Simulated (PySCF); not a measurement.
The pyrrole anion deprotonated at the carbon next to nitrogen (C4H4N⁻, singlet), with its N–H bond stretched to 1.8 times its length and not relaxed. The PySCF input:
```python
from pyscf import gto, scf, mcscf
import numpy

mol = gto.M(
    atom='''
H    -0.00269788    0.00507493    2.93560209
N    -0.00126690    0.06226066    1.11454632
C    -0.00536836    1.24878006    0.38025704
C     0.00402321   -1.07819475    0.34249460
C    -0.00216324    0.74976132   -0.93377641
C     0.00353821   -0.66177312   -0.96168226
H     0.00762357   -2.07251365    0.77880786
H    -0.00381748    1.36563644   -1.83533637
H     0.00694517   -1.31087927   -1.83529748
''',
    basis='6-31g',
    charge=-1,
    verbose=4,
)

mf = scf.RHF(mol)
mf.kernel()
mc = mcscf.CASSCF(mf, 7, 6)
mc.fix_spin_(ss=0.0)
mc.kernel()
occ = numpy.linalg.eigvalsh(mc.fcisolver.make_rdm1(mc.ci, mc.ncas, mc.nelecas))[::-1]
ss = mc.fcisolver.spin_square(mc.ci, mc.ncas, mc.nelecas)[0]
print('natural occupations', occ.round(4), ' <S^2>', round(ss, 4))
```

What SCF-reference HOMO-LUMO gap does PySCF with CASSCF(6,7)/6-31G give?

8.02 eV. The LUMO of this anion lies above zero, so it is unbound, and its height is set by the basis, which has no diffuse functions. With them the gap would be smaller.

Give the total energy at the level CASSCF(6,7)/6-31G.

-5659.6140 eV

What SCF-reference HOMO energy does CASSCF(6,7)/6-31G give?

-1.80 eV

Give the number of basis functions at the level CASSCF(6,7)/6-31G.

53

Predict the nuclear repulsion energy from CASSCF(6,7)/6-31G.

148.8229 Eh

Give the SCF-reference Mulliken (on the basis functions themselves) charges in atom order at the level CASSCF(6,7)/6-31G.

H1 -0.01, N2 -0.64, C3 0.05, C4 0.00, C5 -0.47, C6 -0.24, H7 0.13, H8 0.07, H9 0.11

Roughly what does it cost on one core?

roughly 12 core-seconds.
